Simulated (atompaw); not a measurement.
## Building the PAW (atompaw) potential for La (PBEsol, scalar-relativistic).

| Item | Value |
| --- | --- |
| Element | La |
| Generator | atompaw 4.2.0.5 |
| Type | PAW |
| Functional | PBEsol |
| Relativity | scalar-relativistic |
| Frozen core | [Kr] 4d10 |
| Valence charge | 11 |
| Reference configuration | 4f0 5s2 5p6 5d1 6s2 6p0 |
| Partial waves | 5s (bound): rc 2.65 bohr; 6s (bound): rc 3.00 bohr; 5p (bound): rc 2.65 bohr; 6p (bound, empty): rc 2.70 bohr; 5d (bound): rc 3.00 bohr; 5d channel at 1.7 Ry: rc 3.00 bohr; 4f (bound, empty): rc 2.05 bohr; 4f channel at 2.65 Ry: rc 2.05 bohr |
| Local potential | bessel scheme, radius 2.25 bohr |
| Core correction | smooth core density matched at 1.95 bohr |
| Augmentation charge | sinc compensation charge, radius 2.70 bohr; PAW radius 3.00 bohr; waves and projectors: custom rrkj vanderbiltortho |

All-electron outer shells of the reference configuration (PBEsol, scalar-relativistic, ld1.x):

```
shell  level (eV)  outermost node (bohr)  outermost maximum (bohr)
   4p     -199.76                   0.34                      0.63
   4d     -103.77                   0.32                      0.68
   5s      -38.95                   0.77                      1.41
   5p      -22.40                   0.83                      1.58
   4f       -4.39                      –                      0.75
   6s       -3.70                   1.86                      3.79
   5d       -3.10                   0.95                      2.21
   6p       -1.34                   2.21                      4.93
```

Q: Does this generation succeed?

A: No. atompaw 4.2.0.5 stopped with "atompaw: The overlap operator has at least one negative eigenvalue!": the overlap operator built from these waves and projectors is not positive definite.

The atompaw run behind this lasted 8.9 s of wall time on one thread (processor not recorded).
